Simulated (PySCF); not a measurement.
Compound: C5H7O2P.
Numbering: `[CH2:1]=[CH:2][P@:3](=[O:4])([OH:5])[C:6]#[C:7][CH3:8]` (hydrogens: H9, H10 on C1; H11 on C2; H12 on O5; H13, H14, H15 on C8)

Computed with PySCF at PBE0/pcSseg-1 and CAM-B3LYP/def2-SVPD, non-relativistic, on one gas-phase PBE0-D3(BJ)/def2-SVP geometry that isn't relaxed in the solvent. The solvent is an IEF-PCM continuum (van der Waals radii × 1.2). Specific hydrogen bonds and non-electrostatic terms are outside this model.

Gas phase at PBE0/pcSseg-1: HOMO -7.84 eV, LUMO -1.03 eV, dipole 3.28 D.

**Question.** What does the continuum do to the energy, the frontier levels and the dipole at PBE0/pcSseg-1 in chloroform and acetone?

**Answer.** 
```
   solvent      ε  E(solvent) − E(gas) (kcal/mol)  polarisation term (kcal/mol)  distortion of the solute (kcal/mol)  HOMO (eV)  LUMO (eV)  dipole (D)
chloroform  4.711                           -8.34                         -9.19                                 0.85      -7.99      -1.04        4.00
   acetone  20.49                          -11.00                        -12.49                                 1.49      -8.04      -1.06        4.23
```

Polarisation term: ½ Σ q·V over the induced surface charges. Distortion: the rise of the solute's own energy as its density leaves the gas-phase optimum. From chloroform to acetone the lowering changes by a factor 1.32, Onsager's factor (ε − 1)/(2ε + 1) by 1.30 and ε itself by 4.3.

**Question.** Which radius a makes the point-dipole formula ΔE = −[(ε − 1)/(2ε + 1)]·μ²/a³ give the value in acetone, with the gas-phase dipole?

**Answer.** μ = 1.291 au and |ΔE| = 0.01752 Eh give a = 1.87 Å; the farthest nucleus lies 3.97 Å from the centroid of the nuclei, so such a sphere wouldn't even hold the nuclei. The formula assumes a rigid point dipole at the centre of a sphere.

**Question.** Which Mulliken charges (PBE0/pcSseg-1) respond most in acetone (means over atoms taken as equivalent)?

**Answer.** 
```tsv
atoms	environment	gas (e)	solvent (e)	change
O4	phosphoryl oxygen	-0.590	-0.651	-0.061
C6	alkyne carbon	-0.313	-0.358	-0.045
H12	hydroxyl hydrogen	+0.258	+0.283	+0.025
H10	vinylic hydrogen	+0.137	+0.159	+0.022
H11	vinylic hydrogen	+0.153	+0.174	+0.021
O5	hydroxyl oxygen	-0.512	-0.528	-0.016
```

**Question.** How do the nuclear quadrupole coupling constants eQVzz/h respond in acetone?

**Answer.** 
```json
{"nucleus": "17O at O4", "Q (barn)": "-0.0256", "gas (MHz)": "-5.33", "solvent (MHz)": "-5.33", "η gas": "0.25", "η solvent": "0.22"}
{"nucleus": "17O at O5", "Q (barn)": "-0.0256", "gas (MHz)": "-9.21", "solvent (MHz)": "-8.79", "η gas": "0.88", "η solvent": "0.94"}
```

Gas phase at CAM-B3LYP/def2-SVPD: HOMO -9.27 eV, LUMO 0.01 eV, dipole 3.54 D.

**Question.** What does the continuum do to the energy, the frontier levels and the dipole at CAM-B3LYP/def2-SVPD in acetone?

**Answer.** 
```csv
solvent,ε,E(solvent) − E(gas) (kcal/mol),polarisation term (kcal/mol),distortion of the solute (kcal/mol),HOMO (eV),LUMO (eV),dipole (D)
acetone,20.49,-11.20,-12.94,1.74,-9.38,0.03,4.61
```

The atom shares or the degeneracy of the HOMO differ from the gas phase in acetone, so that column needn't follow one orbital.

**Question.** How does the static polarisability (CAM-B3LYP/def2-SVPD, frozen core, with the continuum's full static response) change?

**Answer.** 
```json
{"medium": "gas", "isotropic (au)": "90.7", "principal values (au)": "71.2, 79.5, 121.3", "⟨r²⟩ of the electrons (bohr²)": "1393.1"}
{"medium": "acetone", "isotropic (au)": "118.2", "principal values (au)": "96.1, 104.1, 154.3", "⟨r²⟩ of the electrons (bohr²)": "1390.1"}
```

The isotropic value in acetone is 1.30 times the gas-phase one; no cavity-field correction is applied. ⟨r²⟩ is taken about the centre of nuclear charge.

Time: 36 s wall, 23 s CPU. Hardware: one thread of an x86-64 server, no GPU (shared host). This is the whole shielding run at PBE0/pcSseg-1 in acetone, SCF included.

The values belong to the conformer `[CH2:1]=[CH:2][P@:3](=[O:4])([OH:5])[C:6]#[C:7][CH3:8]`: C1–C2–P3–O4 -5°, H–O5–P3–C2 137°.
